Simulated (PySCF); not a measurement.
Molecule: `Nc1ccccc1Br`, C6H6BrN.

Mapped SMILES: `[NH2:1][c:2]1[cH:3][cH:4][cH:5][cH:6][c:7]1[Br:8]` (H(Xn): hydrogen on atom n).

Geometry PBE0-D3(BJ)/def2-SVP throughout; GIAO in PySCF 2.14, gas phase, one conformer, non-relativistic; equivalent atoms averaged; basis pcSseg-1.

Question: How do the absolute shieldings σ depend on the functional? (a selection of nuclei; ppm; last column core-seconds on 1 thread of an Arm Neoverse V2, shared host; the GGAs took longer than the global hybrids here, which isn't the general rule, and the cause wasn't traced)

Answer: 
```csv
functional,kind,C6,C7,C5,C3,Br8,H(C4),H(C5),H(C3),H(N1),core-s
PBE,GGA,44.5,58.4,60.4,65.2,2114.9,24.27,24.69,24.75,27.48,30
KT2,GGA,54.9,69.7,70.7,75.7,2163.2,24.43,24.84,24.84,27.51,32
B97-D,GGA,47.5,59.9,63.2,67.8,2107.6,24.57,24.99,25.05,27.68,32
PBE0,global hybrid,45.3,62.6,62.7,67.4,2200.0,24.13,24.60,24.67,27.51,23
B97-2,global hybrid,47.8,63.9,64.7,69.3,2185.2,24.31,24.77,24.85,27.62,22
BHandHLYP,global hybrid,41.0,60.4,60.6,65.1,2250.8,24.26,24.79,24.84,27.71,21
CAM-B3LYP,range-separated hybrid,38.9,58.0,57.9,62.5,2189.0,24.18,24.70,24.75,27.66,41
wB97X-D,range-separated hybrid,43.5,63.3,62.0,66.8,2207.3,24.18,24.69,24.76,27.65,38
LC-wPBE,range-separated hybrid,42.7,66.6,62.5,67.1,2227.6,23.93,24.50,24.60,27.63,41
```

Question: Which nucleus among those listed moves most, in ppm?

Answer: Br8 (bromine bonded to C): from 2107.6 ppm with B97-D to 2250.8 ppm with BHandHLYP. The smallest spread is 0.22 ppm, at H(N1). Proton shifts span only some 12 ppm, so a few tenths of a ppm matter as much there as several ppm in carbon.

Relativistic effects, spin–orbit coupling among them, are left out; they matter for Br and for the light atoms bonded to it.
